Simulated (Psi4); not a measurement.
Two rigid molecules brought together: F2 ··· F2 (SMILES FF and FF). Monomers: optimised at B3LYP-D3(BJ) (def2-TZVP), held rigid. Orientation: lowest of the rigid-body minima from ten starts at GFN2-xTB. R is the distance of the centres of mass, along which the second monomer moves.

SAPT0/jun-cc-pVDZ, frozen core (Psi4); MP2/aug-cc-pVTZ = DF-MP2/aug-cc-pVTZ, frozen core, counterpoise-corrected (Psi4); BLYP/def2-TZVP, counterpoise-corrected (Psi4); PBE/def2-TZVP, counterpoise-corrected (Psi4); wB97X-D/def2-TZVP, counterpoise-corrected (Psi4); CCSD(T)/aug-cc-pVDZ = DF-CCSD(T)/aug-cc-pVDZ, frozen core, counterpoise-corrected (Psi4).

Cost and agreement with CCSD(T)/aug-cc-pVDZ over the 12 points of the scan, with CCSD(T)/aug-cc-pVDZ as yardstick. Costs are rough ratios of core time within Psi4 on shared cores, each with its mean field (Kohn-Sham runs search longer for lower solutions than correlated ones do); the miss is the largest difference from CCSD(T) of the interaction energy, in kcal/mol.

```csv
level,relative cost,largest difference
SAPT0/jun-cc-pVDZ,1,0.46
MP2/aug-cc-pVTZ,3,0.29
BLYP/def2-TZVP,4,0.74
PBE/def2-TZVP,4,0.07
wB97X-D/def2-TZVP,5,1.24
```

Costs within a factor of two of each other count as equal.
